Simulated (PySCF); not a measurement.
# Trend along the halogens: MFr molecules

PBE0 with triple-zeta basis sets in PySCF, for the lowest determinant that a PBE0 search found; no spin–orbit coupling. De refers to high-spin ground-configuration atoms. A positive dipole means M(−)Fr(+).

```tsv
M	basis	state (unpaired electrons)	Re (Å)	ωe (cm⁻¹)	De (eV)	μ (D)
F	cc-pVTZ-X2C/cc-pVTZ-DK	singlet (closed shell)	2.392	361	4.94	7.39
Br	cc-pVTZ-X2C/cc-pVTZ-DK	singlet (closed shell)	3.134	136	3.89	10.54
```

(1) The row for M = Cl is missing. Estimate Re, ωe and De as the mean of the rows for F and Br, and compare with the calculation.

These are scalar-relativistic numbers at best; spin–orbit coupling would shift them, the dissociation energy most.

## Answers

(1) The means are 2.763 Å, 248 cm⁻¹ and 4.42 eV. PBE0 in cc-pVTZ-X2C/cc-pVTZ-DK gives FrCl as a singlet (closed shell) with Re = 2.966 Å, ωe = 203 cm⁻¹, De = 4.25 eV, so the estimate is off by -20.3 pm, +22 % and +0.17 eV.
